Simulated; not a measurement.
A set of 12 reactions (ligand exchange), with CCSD(T)/CBS values in kJ/mol:

| reaction | ΔE |
| --- | --- |
| `[CH3][Al]([Cl])[BH]S` + PH₃ → `PBS` + `[CH3][AlH][Cl]` | -35.6 |
| `[CH3][Ga]([Cl])[Cl]` + H₂S → `[SH][Ga]([Cl])[Cl]` + CH₄ | -87.3 |
| `[NH2][AlH][SiH3]` + `O[SiH3]` → `[SiH3][O][AlH][SiH3]` + NH₃ | -64.5 |
| `SB(S)S` + `O[SiH3]` → `[SiH3]OB(S)S` + H₂S | -54.2 |
| `B[C](=C)[AlH2]` + `NB(O)F` → `OB(F)[NH][AlH2]` + `BC=C` | -102.6 |
| `C[SiH](O)O[SiH2]O` + `N#CN` → `N#CN[SiH2]O` + `C[SiH](O)O` | 58.7 |
| `F[Si](Cl)(Cl)[GeH3]` + `N[SiH3]` → `[SiH3][NH][GeH3]` + `F[SiH](Cl)Cl` | 3.4 |
| `C[Se]B(O)O` + PH₃ → `C[Se]P` + `OBO` | 32.1 |
| `CO[SiH2][GeH3]` + H₂Se → `CO[SiH2][SeH]` + GeH₄ | -55.7 |
| `BB1CN1` + H–F → `FB1CN1` + BH₃ | -98.3 |
| `CO[SiH2]C` + `CO[SiH2]S` → `CO[SiH2]S[SiH2]OC` + CH₄ | -77.7 |
| `C[N](C)[Hf]([Br])([N](C)C)[N](C)C` + H–F → `C[N](C)[Hf]([F])([N](C)C)[N](C)C` + HBr | 17.0 |

Isolated molecules relaxed with PBE0-D4/def2-TZVP; ΔE leaves out vibrations. CCSD(T)/CBS adds triple-zeta CCSD(T) − MP2 to the extrapolated MP2 energy (def2 sets, frozen cores). This one scheme is used for every species. DFT in def2-TZVPP. B3LYP here is the variant with VWN-RPA as its local correlation; programs differ in this. Elements past krypton have def2 core potentials. For Br, Ga, Ge, Hf, Se outer-core shells are correlated without core-valence functions, which leaves a few kJ/mol of doubt a bond. Scalar relativity is left out up to krypton. One conformer a species, not always the lowest.

(1) Give the mean, mean absolute and largest difference (level minus CCSD(T)/CBS, kJ/mol) for: PBE0-D4, B3LYP-D4, ωB97M-V, PBE, r2SCAN, PBE0, B3LYP, HF/def2-TZVPP, MP2/def2-TZVPP, CCSD/def2-TZVPP, CCSD(T)/def2-TZVPP, MP2/def2-QZVPP, SCS-MP2/def2-QZVPP, CCSD/CBS(def2). (Estimate.)

The largest T1 diagnostic in the set is 0.016, for `PBS` (customary mark 0.02).

CCSD(T)/CBS is a level of theory with its own doubt, and the functionals carry their triple-zeta basis error, so these figures describe this set and don't rank the functionals.

Answers

(1) The calculation gave: 
```tsv
level	mean	mean absolute	largest
PBE0-D4	1.4	4.9	12.9
B3LYP-D4	-2.8	5.1	-18.8
ωB97M-V	-1.8	3.1	-14.6
PBE	2.4	9.2	-22.6
r2SCAN	-1.1	4.3	-16.9
PBE0	1.3	6.0	-14.0
B3LYP	-2.9	6.7	-27.5
HF/def2-TZVPP	-8.6	12.1	-34.1
MP2/def2-TZVPP	-1.7	4.3	-8.1
CCSD/def2-TZVPP	-1.3	4.1	-8.5
CCSD(T)/def2-TZVPP	-0.6	2.7	5.4
MP2/def2-QZVPP	-1.5	3.9	9.0
SCS-MP2/def2-QZVPP	-3.2	3.3	-10.4
CCSD/CBS(def2)	-0.8	1.7	3.7
```

Wall-clock times of runs on species here (2 to 29 atoms): PBE0-D4/def2-TZVPP single point (43 runs), 0.15 to 7.5 s each on 2 to 11 threads, plus one NVIDIA H100 GPU for 4 of the runs; wB97M-V/def2-TZVPP single point (43 runs), 0.55 to 22 s each on 2 to 11 threads, plus one NVIDIA H100 GPU for 4 of the runs; MP2/def2-QZVPP single point (30 runs), 4.3 to 37 s each on 2 to 11 threads, plus one NVIDIA H100 GPU for 6 of the runs; PBE0-D4/def2-TZVP vibrational analysis (35 runs), 1.2 s to 4.2 min each on 2 to 4 threads, plus one NVIDIA H100 GPU for one of the runs. They ran on various AMD EPYC, Arm Neoverse and Intel Xeon processors (where recorded). Some hosts and some GPUs were shared with other jobs. The program was a development build.
